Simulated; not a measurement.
A set of 12 reactions (ligand exchange), with CCSD(T)/CBS values in kJ/mol:

| reaction | ΔE |
| --- | --- |
| `[CH3][GeH2][CH2]Br` + `C#CO` → `C#C[O][GeH2][CH3]` + `CBr` | -63.5 |
| `[SiH3]C1=C(Cl)B1` + `CC(=N)[SiH3]` → `C/C([SiH3])=N\[SiH3]` + `ClC1=CB1` | -4.8 |
| `[InH2][B]1CO1` + CH₃OH → `C[O][InH2]` + `B1CO1` | -33.5 |
| `[CH3][Ga]([CH3])[O][SiH3]` + `C[O][Ga]([OH])[SH]` → `C[O][Ga]([SH])[O][SiH3]` + `[CH3][Ga]([CH3])[OH]` | 5.7 |
| `NB(O)C=O` + NH₃ → `NB(N)O` + `C=O` | -69.0 |
| `[AlH2][SiH]1C[SiH2]N1` + HBr → `[AlH2][Br]` + `C1[SiH2]N[SiH2]1` | -180.8 |
| `FBC[SiH3]` + H–F → `FBF` + `C[SiH3]` | -136.3 |
| `C#[C][Zn][F]` + CH₃OH → `C[O][Zn][F]` + `C#C` | 23.7 |
| `[NH2][Zn][AlH][Cl]` + `BCO` → `BC[O][AlH][Cl]` + `[NH2][ZnH]` | -100.8 |
| `[Cl][SnH2][Si](Cl)(Cl)Cl` + H₂S → `S[Si](Cl)(Cl)Cl` + `[Cl][SnH3]` | -30.1 |
| `NB([SiH3])CF` + `O[SiH](Cl)Cl` → `[SiH3]O[SiH](Cl)Cl` + `NBCF` | -120.4 |
| `[NH2][Ga]([Cl])[Cl]` + HCl → `[Cl][Ga]([Cl])[Cl]` + NH₃ | -60.5 |

Computed with an electronic-structure code on PBE0-D4/def2-TZVP structures; ΔE is electronic, products minus reactants. CCSD(T)/CBS adds triple-zeta CCSD(T) − MP2 to the extrapolated MP2 energy (def2 sets, frozen cores). This one scheme is used for every species. Functionals use def2-TZVPP. def2 core potentials past Kr. For Br, Ga, Ge, In, Sn outer-core shells are correlated without core-valence functions, which leaves a few kJ/mol of doubt a bond. Scalar relativity is left out up to krypton. One conformer a species, not always the lowest. Close contacts that the SMILES don't draw, and that count in the energies: O···B 1.68 Å in `BCO`.

Question: Give the mean, mean absolute and largest difference (level minus CCSD(T)/CBS, kJ/mol) for: PBE-D4, r2SCAN-D4, PBE0-D4, ωB97X-V, B2PLYP, PBE, HF/def2-TZVPP, MP2/def2-TZVPP, CCSD/def2-TZVPP, CCSD(T)/def2-TZVPP, HF/def2-QZVPP, MP2/def2-QZVPP, MP2/CBS(def2), CCSD/CBS(def2). (An estimate is asked.)

Answer: Computed: 
| level | mean | mean absolute | largest |
| --- | --- | --- | --- |
| PBE-D4 | 7.2 | 8.3 | 25.8 |
| r2SCAN-D4 | -1.4 | 4.2 | -8.1 |
| PBE0-D4 | 4.6 | 6.3 | 16.0 |
| ωB97X-V | -1.4 | 3.5 | -6.4 |
| B2PLYP | -4.0 | 4.7 | -12.3 |
| PBE | 6.8 | 8.7 | 26.7 |
| HF/def2-TZVPP | -14.3 | 15.8 | -33.9 |
| MP2/def2-TZVPP | -1.9 | 4.2 | 9.4 |
| CCSD/def2-TZVPP | -0.9 | 3.8 | 8.4 |
| CCSD(T)/def2-TZVPP | 0.7 | 3.0 | 8.7 |
| HF/def2-QZVPP | -15.6 | 15.7 | -35.9 |
| MP2/def2-QZVPP | -2.8 | 3.3 | -9.7 |
| MP2/CBS(def2) | -2.7 | 3.3 | -11.5 |
| CCSD/CBS(def2) | -1.6 | 1.9 | -5.5 |

The largest T1 diagnostic in the set is 0.017, for `C[O][Zn][F]` (customary mark 0.02).

CCSD(T)/CBS is a level of theory with its own doubt, and the functionals carry their triple-zeta basis error, so these figures describe this set and don't rank the functionals.

Wall times of runs on species here (2 to 14 atoms): PBE-D4/def2-TZVPP single point (46 runs), 0.2 to 9.5 s each on 2 to 4 threads, plus one NVIDIA H100 GPU for 3 of the runs; wB97X-V/def2-TZVPP single point (46 runs), 0.4 s to 1.7 min each on 2 to 4 threads, plus one NVIDIA H100 GPU for 3 of the runs; MP2/def2-QZVPP single point (28 runs), 4.4 to 67 s each on 2 to 4 threads, plus one NVIDIA H100 GPU for 4 of the runs; PBE0-D4/def2-TZVP vibrational analysis (35 runs), 1.2 s to 7.6 min each on 2 to 4 threads, plus one NVIDIA H100 GPU for one of the runs. They ran on various AMD EPYC, Arm Neoverse and Intel Xeon processors (where recorded). Some hosts and some GPUs were shared, so the times are rough. The program was a development build.
